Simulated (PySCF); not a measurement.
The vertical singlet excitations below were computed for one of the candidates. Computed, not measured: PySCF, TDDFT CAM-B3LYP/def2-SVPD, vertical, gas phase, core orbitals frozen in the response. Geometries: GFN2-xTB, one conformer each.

```json
{"state": "S1", "ν̃ (cm⁻¹)": "38700", "f": "0.0003", "main configurations (H = HOMO, L = LUMO)": "H→L (91%)"}
{"state": "S2", "ν̃ (cm⁻¹)": "45570", "f": "0.010", "main configurations (H = HOMO, L = LUMO)": "H-2→L (37%), H-5→L (25%), H-4→L (14%)"}
{"state": "S3", "ν̃ (cm⁻¹)": "47000", "f": "0.159", "main configurations (H = HOMO, L = LUMO)": "H-1→L (69%)"}
{"state": "S4", "ν̃ (cm⁻¹)": "52480", "f": "0.0037", "main configurations (H = HOMO, L = LUMO)": "H-2→L (30%), H-5→L (20%), H-4→L (16%)"}
{"state": "S5", "ν̃ (cm⁻¹)": "53250", "f": "0.0005", "main configurations (H = HOMO, L = LUMO)": "H-4→L (43%), H-5→L (26%)"}
{"state": "S6", "ν̃ (cm⁻¹)": "56100", "f": "0.0007", "main configurations (H = HOMO, L = LUMO)": "H-1→L+2 (27%), H-1→L+4 (20%), H-1→L+1 (18%)"}
{"state": "S7", "ν̃ (cm⁻¹)": "56750", "f": "0.103", "main configurations (H = HOMO, L = LUMO)": "H-3→L (77%)"}
{"state": "S8", "ν̃ (cm⁻¹)": "61200", "f": "0.070", "main configurations (H = HOMO, L = LUMO)": "H→L+1 (76%)"}
```

Orbital energies (eV): HOMO-3 -10.51, HOMO-2 -10.36, HOMO-1 -9.90, HOMO -9.61, LUMO -0.63, LUMO+1 0.95, LUMO+2 1.26.

Question: Which structure fits? All have the formula C6H7ClO2.
A. `COC(=O)C#CCCCl`
B. `CCOC(=O)C#CCCl`
C. `O=C1CC(=O)[C@H](CCl)C1`

Answer: B. Its S1 lies at 4.80 eV; the nearest of the others has S1 at 5.07 eV. S1 is HOMO→LUMO (91%). Löwdin shares by element: HOMO carbon 55% or more, oxygen 27% or more (atoms not listed hold the other 18%); LUMO carbon 50% or more, chlorine 15% (atoms not listed hold the other 35%). At the same level the other candidates give, for their lowest levels:
- `O=C1CC(=O)[C@H](CCl)C1`: 4.10 eV (f 0.000); 4.38 eV (f 0.000); 6.21 eV (f 0.002); 6.59 eV (f 0.001); 7.01 eV (f 0.004); T1 3.63 eV; HOMO -9.02, LUMO -0.58 eV
- `COC(=O)C#CCCCl`: 5.07 eV (f 0.000); 5.92 eV (f 0.000); 6.06 eV (f 0.107); 6.79 eV (f 0.000); 7.33 eV (f 0.173); T1 4.64 eV; HOMO -9.57, LUMO -0.16 eV

Shape of the structure used: `[CH3:1][CH2:2][O:3][C:4](=[O:5])[C:6]#[C:7][CH2:8][Cl:9]`: C1–C2–O3–C4 84°, C2–O3–C4–O5 1°.
Triplets come from the Tamm–Dancoff approximation.

Cost: 3 timed runs behind this (TDDFT CAM-B3LYP/def2-SVPD; inputs of 16 atoms) took 86 s to 2.9 min of wall time each, on one thread of Arm Neoverse N1 or Intel Xeon at 2.5 GHz (where recorded). Some hosts were shared with other jobs, which can slow a run.
